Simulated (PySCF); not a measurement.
Gas-phase reaction: Ga₂H₆ + C₄H₈ (1-butene) ⇌ 2 GaH(CH₃)₂

Computed with PySCF and rigid-rotor harmonic-oscillator thermochemistry at 1 bar. S°(298 K) at PBE0/def2-TZVP differs from the NASA 1993 table for C₄H₈ (1-butene) (-15 J/mol/K); whether the harmonic model or the table's entry is off was not settled. † marks an energy on the PBE0/def2-TZVP geometry and frequencies; other levels use their own. 6-31G* has spherical d functions here. All species are closed-shell singlets. B3LYP is the form with VWN-RPA correlation. Ga: all electrons, no relativistic terms. Methyl groups turn as free rotors in GaH(CH₃)₂. Ga₂H₆, GaH(CH₃)₂: computed as isolated molecules; such fragments, hydroxides, amides, oligomers or adducts are transient or little studied in the gas. The harmonic model lacks anharmonicity and excited electronic states, which grow with temperature; levels with a mode under 35 cm⁻¹ are left out. Internal rotation in C₄H₈ (1-butene) is treated as a harmonic vibration of one conformer, which makes the entropy rough.

ΔH° and ΔS° at 298 K: B3LYP/6-31G* -106 kJ, 47 J/K; B3LYP/def2-TZVP† -104 kJ, 50 J/K; BLYP/def2-TZVP† -104 kJ, 50 J/K.

With the heat capacities included, give log10 K (1 bar) at 800, 1000, 1600, 1800, 2000 K from B3LYP/6-31G*, B3LYP/def2-TZVP†, BLYP/def2-TZVP†.


```tsv
T (K)	B3LYP/6-31G*	B3LYP/def2-TZVP†	BLYP/def2-TZVP†
800	9.3	9.4	9.4
1000	7.8	7.9	7.9
1600	5.4	5.6	5.6
1800	4.9	5.2	5.2
2000	4.5	4.8	4.8
```
